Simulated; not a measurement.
Calculated with an electronic-structure code (gas phase, PBE0-D4/def2-TZVP geometries, no zero-point term in ΔE). CBS: MP2 limit from def2 TZ/QZ plus the TZ coupled-cluster correction, frozen cores. Functionals use def2-TZVPP. B3LYP here is the variant with VWN-RPA as its local correlation; programs differ in this. For Ge outer-core shells are correlated without core-valence functions, which leaves a few kJ/mol of doubt a bond. Scalar relativity is left out up to krypton. Each species was taken in one conformer, which may not be the lowest.

Consider the redistribution: `[BH2][GeH2][CH2][SiH3]` + `C[SiH](C)OP` → `[SiH3][CH2][GeH2][PH2]` + `BO[SiH](C)C`.

`[BH2][GeH2][CH2][SiH3]`:

Cartesian coordinates in Å:
```
B 0.931 -0.258 -2.098
Ge -0.234 0.958 -0.916
C -1.051 0.000 0.596
Si 0.223 -0.615 1.812
H 0.771 -1.443 -2.105
H 1.757 0.202 -2.827
H 0.547 2.171 -0.369
H -1.358 1.527 -1.817
H -1.613 -0.847 0.191
H -1.763 0.659 1.099
H 0.915 0.533 2.457
H -0.375 -1.463 2.879
H 1.252 -1.424 1.098
```

`C[SiH](C)OP`:

Cartesian coordinates in Å:
```
C -1.101 -1.116 1.287
Si -0.541 0.022 -0.070
C -0.025 1.692 0.570
O 0.747 -0.733 -0.802
P 1.528 -0.241 -2.158
H -1.382 -2.092 0.885
H -1.970 -0.699 1.804
H -0.306 -1.266 2.021
H -1.622 0.197 -1.082
H 0.771 1.600 1.314
H 0.339 2.325 -0.243
H -0.870 2.203 1.038
H 2.871 -0.408 -1.708
H 1.561 -1.484 -2.856
```

`[SiH3][CH2][GeH2][PH2]`:

Z-matrix (Å, degrees):
```
Si
C 1 1.870
H 1 1.488 2 110.1
H 1 1.489 2 111.4 3 120.3
H 1 1.488 2 110.1 3 -119.4
Ge 2 1.961 1 113.7 3 59.7
H 2 1.094 1 109.8 3 -179.2
H 2 1.094 1 109.8 3 -61.4
P 6 2.324 2 113.6 1 179.7
H 6 1.541 2 109.7 1 59.2
H 6 1.541 2 109.7 1 -59.9
H 9 1.421 6 93.5 2 46.9
H 9 1.421 6 93.5 2 -46.4
```

`BO[SiH](C)C`:

```xyz
14

B    -1.035   -1.495    1.560
O    -1.227   -0.697    0.499
Si   -0.229   -0.005   -0.644
C     1.554   -0.441   -0.340
C    -0.521    1.829   -0.589
H    -1.993   -1.825    2.203
H     0.073   -1.865    1.856
H    -0.672   -0.557   -1.952
H     2.180    0.000   -1.123
H     1.711   -1.522   -0.354
H     1.902   -0.061    0.623
H    -0.204    2.248    0.370
H     0.040    2.333   -1.381
H    -1.580    2.057   -0.726
```

```
             level  ΔE (kJ/mol)  difference from CCSD(T)/CBS
            PBE-D4       -198.1                         -7.2
         r2SCAN-D4       -198.3                         -7.4
           PBE0-D4       -197.0                         -6.1
          B3LYP-D4       -193.9                         -3.0
           ωB97X-V       -188.5                          2.4
           ωB97M-V       -192.6                         -1.7
            B2PLYP       -196.0                         -5.1
               PBE       -198.5                         -7.6
            r2SCAN       -198.5                         -7.6
              PBE0       -197.4                         -6.5
             B3LYP       -194.6                         -3.7
     HF/def2-TZVPP       -184.4                          6.5
    MP2/def2-TZVPP       -199.7                         -8.8
SCS-MP2/def2-TZVPP       -192.7                         -1.8
   CCSD/def2-TZVPP       -191.0                         -0.1
CCSD(T)/def2-TZVPP       -194.0                         -3.1
     HF/def2-QZVPP       -183.2                          7.7
    MP2/def2-QZVPP       -197.5                         -6.6
SCS-MP2/def2-QZVPP       -191.0                         -0.1
      HF/CBS(def2)       -183.1                          7.8
     MP2/CBS(def2)       -196.6                         -5.7
    CCSD/CBS(def2)       -187.9                          3.0
       CCSD(T)/CBS       -190.9                            0
```

Largest T1 diagnostic among the species: 0.012.

In def2-TZVPP, CCSD(T) changes the Hartree–Fock value by −9.6 kJ/mol (the triples alone add −3.0 kJ/mol) and MP2 changes it by −15.3 kJ/mol.

CCSD(T)/CBS has its own doubt, a few kJ/mol and more with outer-core shells, so smaller differences from it don't rank the levels.

Wall times of runs on species here (13 to 14 atoms): PBE-D4/def2-TZVPP single point (4 runs), 2.7 to 8.5 s each; r2SCAN-D4/def2-TZVPP single point (4 runs), 5.5 to 11 s each; B97M-V/def2-TZVPP single point, 9 s; wB97M-V/def2-TZVPP single point (4 runs), 12 to 31 s each; PBE0-D4/def2-TZVP relaxation (4 runs), 27 to 64 s each; CCSD(T)/def2-TZVPP single point (4 runs), 3.5 to 9.3 min each. They ran on 4 threads of various AMD EPYC and Arm Neoverse processors. The hosts were shared, and the program was a development build.
